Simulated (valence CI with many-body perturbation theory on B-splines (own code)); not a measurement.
## Og⁶⁸⁺: E2, M1 decay

Level of theory: relativistic CI+MBPT: four valence electrons over a frozen Dirac-Fock core [Kr] 4d10, a basis of 8 s, 8 p, 9 d, 9 f, 6 g, 3 h, 2 i functions for each j, with the one-electron correlation potential Σ1 (screened to all orders), the two-electron term Σ2, the three-electron term Σ3, Breit, model QED; selected single and double excitations, second order for the rest (own B-spline code, finite nucleus).

The last digits are not significant, and no measured levels were compared; by estimate large intervals hold to a few tenths of a per cent, small ones and those within an open d or f shell to about a per cent. Only levels of the ground parity were solved; by the run's estimate the other parity begins above the list, which can be wrong where configurations are misplaced. The start configuration was taken from a lighter ion of the sequence.

Lines 1 to 50 of 120 in falling wavelength, among levels below 1293700 cm⁻¹, chosen from the decays that carry over 1 % of a level's rate. Wavelengths and rates use the calculated energies. Electric multipoles are in the length gauge, E1 and E2 with the static RPA response of the core. Weak lines are less certain than strong ones. Lines between different terms over intervals too small for the method are left out, as are lines whose strength nearly cancels. Branching is blank where the lifetime is uncertain.

Levels are named by their leading jj configuration (3d3/2^4 stands for four electrons in 3d with j = 3/2), which in mixed levels can hold well under half, so a name can repeat and another be missing. Letters in brackets count levels of one name in rising energy.

| λ vac (nm) | Upper | Lower | Type | A (s⁻¹) | Branch % |
| --- | --- | --- | --- | --- | --- |
| 3075 | (4f5/2^3 4f7/2) J=8 | (4f5/2^3 4f7/2) J=7 | M1 | 2.14e-01 | 100.0 |
| 2048 | (4f5/2^3 4f7/2) J=7 | (4f5/2^3 4f7/2) J=6 [a] | M1 | 1.26e+00 | 100.0 |
| 265.4 | (4f5/2^3 4f7/2) J=3 [c] | (4f5/2^3 4f7/2) J=4 [c] | M1 | 4.60e+02 | 1.7 |
| 166.8 | (4f5/2^3 4f7/2) J=6 [a] | (4f5/2^3 4f7/2) J=5 [a] | M1 | 2.97e+03 | 94.2 |
| 157.1 | (4f5/2^4) J=2 | (4f5/2^4) J=4 | E2 | 4.85e-02 | 100.0 |
| 129.0 | (4f5/2^3 4f7/2) J=2 [c] | (4f5/2^3 4f7/2) J=1 [b] | M1 | 4.72e+03 | 3.4 |
| 125.6 | (4f5/2^3 4f7/2) J=4 [b] | (4f5/2^3 4f7/2) J=3 [b] | M1 | 2.39e+03 | 2.6 |
| 110.0 | (4f5/2^3 4f7/2) J=5 [b] | (4f5/2^3 4f7/2) J=4 [a] | M1 | 2.95e+03 | 2.2 |
| 95.63 | (4f5/2^3 4f7/2) J=6 [b] | (4f5/2^3 4f7/2) J=5 [b] | M1 | 1.31e+03 | 23.0 |
| 92.31 | (4f5/2^3 4f7/2) J=3 [c] | (4f5/2^3 4f7/2) J=4 [b] | M1 | 1.99e+03 | 7.2 |
| 91.34 | (4f5/2^3 4f7/2) J=4 [c] | (4f5/2^3 4f7/2) J=5 [b] | M1 | 3.50e+03 | 4.7 |
| 90.83 | (4f5/2^3 4f7/2) J=5 [c] | (4f5/2^3 4f7/2) J=4 [b] | M1 | 3.42e+03 |  |
| 80.03 | (4f5/2^3 4f7/2) J=5 [b] | (4f5/2^3 4f7/2) J=5 [a] | M1 | 2.74e+03 | 2.0 |
| 68.10 | (4f5/2^4) J=0 | (4f5/2^4) J=2 | E2 | 1.34e+01 | 100.0 |
| 67.14 | (4f5/2^3 4f7/2) J=5 [c] | (4f5/2^3 4f7/2) J=5 [b] | M1 | 2.03e+03 |  |
| 66.54 | (4f5/2^3 4f7/2) J=4 [c] | (4f5/2^3 4f7/2) J=3 [b] | M1 | 2.20e+04 | 29.5 |
| 61.05 | (4f5/2^3 4f7/2) J=4 [b] | (4f5/2^3 4f7/2) J=5 [a] | M1 | 1.39e+03 | 1.5 |
| 60.71 | (4f5/2^3 4f7/2) J=6 [b] | (4f5/2^3 4f7/2) J=7 | M1 | 2.96e+03 | 52.1 |
| 58.97 | (4f5/2^3 4f7/2) J=6 [b] | (4f5/2^3 4f7/2) J=6 [a] | M1 | 1.24e+03 | 21.8 |
| 58.90 | (4f5/2^3 4f7/2) J=3 [c] | (4f5/2^3 4f7/2) J=2 [b] | M1 | 1.67e+03 | 6.0 |
| 57.71 | (4f5/2^3 4f7/2) J=2 [c] | (4f5/2^3 4f7/2) J=2 [b] | M1 | 3.65e+03 | 2.6 |
| 53.20 | (4f5/2^3 4f7/2) J=3 [c] | (4f5/2^3 4f7/2) J=3 [b] | M1 | 5.05e+03 | 18.2 |
| 50.61 | (4f5/2^3 4f7/2) J=3 [c] | (4f5/2^3 4f7/2) J=2 [a] | M1 | 5.06e+03 | 18.2 |
| 49.91 | (4f5/2^3 4f7/2) J=4 [c] | (4f5/2^3 4f7/2) J=4 [a] | M1 | 8.24e+03 | 11.1 |
| 49.73 | (4f5/2^3 4f7/2) J=2 [c] | (4f5/2^3 4f7/2) J=2 [a] | M1 | 2.45e+03 | 1.7 |
| 49.33 | (4f5/2^3 4f7/2) J=3 [c] | (4f5/2^3 4f7/2) J=3 [a] | M1 | 1.11e+03 | 4.0 |
| 48.49 | (4f5/2^3 4f7/2) J=2 [c] | (4f5/2^3 4f7/2) J=3 [a] | M1 | 2.44e+03 | 1.7 |
| 46.74 | (4f5/2^3 4f7/2) J=5 [c] | (4f5/2^3 4f7/2) J=6 [a] | M1 | 1.95e+03 |  |
| 43.57 | (4f5/2^3 4f7/2) J=6 [b] | (4f5/2^3 4f7/2) J=5 [a] | M1 | 1.57e+02 | 2.8 |
| 42.01 | (4f5/2^3 4f7/2) J=3 [c] | (4f5/2^3 4f7/2) J=4 [a] | M1 | 8.96e+02 | 3.2 |
| 41.70 | (4f5/2^3 4f7/2) J=5 [c] | (4f5/2^3 4f7/2) J=4 [a] | M1 | 3.27e+03 |  |
| 36.51 | (4f5/2^3 4f7/2) J=5 [c] | (4f5/2^3 4f7/2) J=5 [a] | M1 | 3.80e+03 |  |
| 31.87 | (4f5/2^2 4f7/2^2) J=3 [b] | (4f5/2^3 4f7/2) J=3 [c] | M1 | 5.88e+04 | 3.9 |
| 29.41 | (4f5/2^2 4f7/2^2) J=4 [c] | (4f5/2^3 4f7/2) J=4 [c] | M1 | 1.62e+05 | 5.1 |
| 28.90 | (4f5/2^2 4f7/2^2) J=5 [b] | (4f5/2^3 4f7/2) J=6 [b] | M1 | 3.75e+04 | 2.4 |
| 28.45 | (4f5/2^2 4f7/2^2) J=3 [b] | (4f5/2^3 4f7/2) J=4 [c] | M1 | 9.15e+04 | 6.0 |
| 28.14 | (4f5/2^2 4f7/2^2) J=7 [b] | (4f5/2^3 4f7/2) J=6 [b] | M1 | 1.49e+04 | 1.6 |
| 26.62 | (4f5/2^2 4f7/2^2) J=0 [a] | (4f5/2^3 4f7/2) J=1 [b] | M1 | 1.66e+05 | 19.2 |
| 25.51 | (4f5/2^2 4f7/2^2) J=5 [a] | (4f5/2^3 4f7/2) J=5 [b] | M1 | 3.96e+05 | 12.2 |
| 25.14 | (4f5/2^2 4f7/2^2) J=4 [b] | (4f5/2^3 4f7/2) J=4 [b] | M1 | 1.69e+05 | 7.6 |
| 25.00 | (4f5/2^2 4f7/2^2) J=6 [a] | (4f5/2^3 4f7/2) J=6 [a] | M1 | 3.70e+05 | 8.5 |
| 24.35 | (4f5/2^2 4f7/2^2) J=4 [c] | (4f5/2^3 4f7/2) J=4 [b] | M1 | 3.70e+04 | 1.2 |
| 24.05 | (4f5/2^3 4f7/2) J=1 [b] | (4f5/2^4) J=0 | M1 | 1.67e+06 | 94.2 |
| 23.95 | (4f5/2^3 4f7/2) J=1 [a] | (4f5/2^4) J=2 | M1 | 1.26e+06 | 100.0 |
| 23.69 | (4f5/2^2 4f7/2^2) J=3 [b] | (4f5/2^3 4f7/2) J=4 [b] | M1 | 2.16e+05 | 14.1 |
| 23.44 | (4f5/2^2 4f7/2^2) J=2 [a] | (4f5/2^3 4f7/2) J=2 [b] | M1 | 5.08e+04 | 1.5 |
| 23.35 | (4f5/2^3 4f7/2) J=5 [a] | (4f5/2^4) J=4 | M1 | 2.49e+06 | 100.0 |
| 23.21 | (4f5/2^2 4f7/2^2) J=7 [a] | (4f5/2^3 4f7/2) J=7 | M1 | 9.18e+05 | 39.8 |
| 23.17 | (4f5/2^2 4f7/2^2) J=3 [a] | (4f5/2^3 4f7/2) J=2 [b] | M1 | 1.66e+05 | 5.2 |
| 23.04 | (4f5/2^3 4f7/2) J=3 [a] | (4f5/2^4) J=2 | M1 | 4.17e+04 | 5.5 |

The calculation behind this took 4.3 min (wall time) on one thread of Arm Neoverse V1. The host was shared, so the time is rough.
